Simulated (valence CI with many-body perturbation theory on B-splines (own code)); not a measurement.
Results of a calculation; reference values are marked as such.
Ladder of approximations for Lv CXII

Method: valence CI with perturbative core correlation (CI+MBPT): three valence electrons over a frozen Dirac-Fock core [He], radial functions for each j: 11 s, 11 p, 9 d, 7 f, 5 g, 2 h, 1 i, with the one-electron correlation potential Σ1 (screened to all orders), the two-electron term Σ2, the three-electron term Σ3, Breit, model QED; selected single and double excitations, second order for the rest (own B-spline code, finite nucleus).

The last digits are not significant, and no measured levels were compared; by estimate large intervals hold to a few tenths of a per cent, small ones and those within an open d or f shell to about a per cent. The start configuration was taken from a lighter ion of the sequence.

Each rung adds one term. CI alone is the Dirac-Coulomb CI over the frozen core; QED comes last and gives the full result, which names the levels. Energies are above (2s^2 2p1/2) J=1/2 on the same rung, in eV.

Levels are named by their leading jj configuration (3d3/2^4 stands for four electrons in 3d with j = 3/2), which in mixed levels can hold well under half, so a name can repeat and another be missing. Letters in brackets count levels of one name in rising energy.

```csv
Level,CI alone,+ Σ1,+ Σ2,+ Σ3,+ Breit,Full
(2s 2p1/2^2) J=1/2,413,412,411,411,541,450
(2s^2 2p3/2) J=3/2,14200,14201,14201,14201,14045,14031
(2s 2p1/2 2p3/2) J=3/2 [a],14422,14422,14422,14422,14370,14268
(2s 2p1/2 2p3/2) J=5/2,14507,14508,14507,14507,14399,14297
(2s 2p1/2 2p3/2) J=3/2 [b],14638,14638,14638,14637,14565,14463
(2s 2p1/2 2p3/2) J=1/2,14627,14627,14627,14626,14573,14471
(2p1/2^2 2p3/2) J=3/2,15042,15040,15039,15039,15103,14914
(2s 2p3/2^2) J=5/2,28700,28701,28701,28701,28461,28347
(2s 2p3/2^2) J=1/2,28871,28872,28872,28871,28681,28567
(2s 2p3/2^2) J=3/2,28897,28899,28898,28898,28685,28571
(2p1/2 2p3/2^2) J=3/2,29148,29148,29147,29147,29033,28829
(2p1/2 2p3/2^2) J=5/2,29196,29197,29196,29195,29040,28836
(2p1/2 2p3/2^2) J=1/2,29269,29269,29269,29268,29168,28964
(2s^2 3s) J=1/2,34818,34819,34819,34819,34650,34645
(2s^2 3p1/2) J=1/2,34940,34941,34941,34941,34805,34770
(2s 2p1/2 3s) J=1/2 [a],35025,35025,35025,35024,34955,34866
(2s 2p1/2 3s) J=3/2,35084,35085,35084,35084,34981,34890
(2s 2p1/2 3p1/2) J=1/2 [a],35112,35112,35112,35111,35075,34957
(2s 2p1/2 3p1/2) J=3/2,35178,35178,35177,35177,35096,34978
(2s 2p1/2 3s) J=1/2 [b],35162,35163,35162,35162,35077,34989
(2s 2p1/2 3p1/2) J=1/2 [b],35290,35290,35289,35289,35242,35125
(2p1/2^2 3s) J=1/2,35529,35529,35527,35527,35583,35407
(2p1/2^2 3p1/2) J=1/2,35601,35600,35599,35598,35682,35479
(2s^2 3p3/2) J=3/2,39135,39137,39137,39136,38952,38920
(2s^2 3d3/2) J=3/2,39239,39241,39241,39240,39049,39010
(2s 2p1/2 3p3/2) J=3/2 [a],39331,39331,39331,39331,39255,39136
(2s 2p1/2 3p3/2) J=5/2,39401,39401,39401,39400,39282,39163
(2s 2p1/2 3p3/2) J=3/2 [b],39409,39409,39409,39408,39299,39180
(2s 2p1/2 3p3/2) J=1/2,39410,39410,39410,39410,39305,39186
(2s 2p1/2 3d3/2) J=3/2 [a],39416,39416,39416,39416,39339,39215
(2s 2p1/2 3d3/2) J=5/2,39486,39486,39486,39486,39367,39243
```

Task: How does the ionisation energy move along the ladder, and which term matters most?

Result: CI alone 59417, + Σ1 59418, + Σ2 59418, + Σ3 59418, + Breit 59221, + QED 59182 eV. The largest step is Breit, -197 eV.

Timing: the run behind this took 1.8 min (wall time) on one thread of Arm Neoverse V1. The host was shared, so the time is rough.
